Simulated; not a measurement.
Start from `BCB(C)C` and change one atom or group to get `CB(C)BN`.

PBE0-D4/def2-TZVP geometries, multiplicity 1. Each molecule was computed in one conformer, which needn't be the lowest.

```
                                          property  `BCB(C)C`
    size of the dipole moment (PBE/def2-TZVPP) / D       1.08
             LUMO energy (ωB97M-V/def2-TZVPP) / eV       0.43
  size of the dipole moment (B3LYP/def2-TZVPP) / D       0.96
           HOMO–LUMO gap (ωB97M-V/def2-TZVPP) / eV      11.22
                LUMO energy (PBE0/def2-TZVPP) / eV      -1.50
size of the dipole moment (ωB97M-V/def2-TZVPP) / D       0.95
```

Task: Give the same properties after the change, and the shifts. (Best estimate.)

Result: The calculation gave: 
| property | `CB(C)BN` | shift |
| --- | --- | --- |
| size of the dipole moment (PBE/def2-TZVPP) / D | 1.65 | 0.57 |
| LUMO energy (ωB97M-V/def2-TZVPP) / eV | 1.38 | 0.95 |
| size of the dipole moment (B3LYP/def2-TZVPP) / D | 1.59 | 0.63 |
| HOMO–LUMO gap (ωB97M-V/def2-TZVPP) / eV | 10.77 | -0.45 |
| LUMO energy (PBE0/def2-TZVPP) / eV | -0.45 | 1.05 |
| size of the dipole moment (ωB97M-V/def2-TZVPP) / D | 1.62 | 0.67 |

With PBE0 the HOMO rises by 1.37 eV and the LUMO rises by 1.05 eV, so the gap narrows by about 0.32 eV. PBE moves the HOMO by 1.37 eV and ωB97M-V by 1.40 eV. Dipoles are sizes alone; their direction can turn.

B3LYP here is the variant with VWN-RPA as its local correlation; programs differ in this.

Positive LUMOs are unbound, so they and the gaps depend on the basis.

Wall times of runs on species here (14 to 15 atoms): PBE0-D4/def2-TZVPP single point (2 runs), 2.2 to 3.4 s each; wB97M-V/def2-TZVPP single point (2 runs), 9 to 14 s each; PBE0-D4/def2-TZVP relaxation (2 runs), 23 s to 1.7 min each. They ran on 4 threads of Arm Neoverse V1 or Arm Neoverse V2. The hosts were shared with other jobs. The program was a development build.
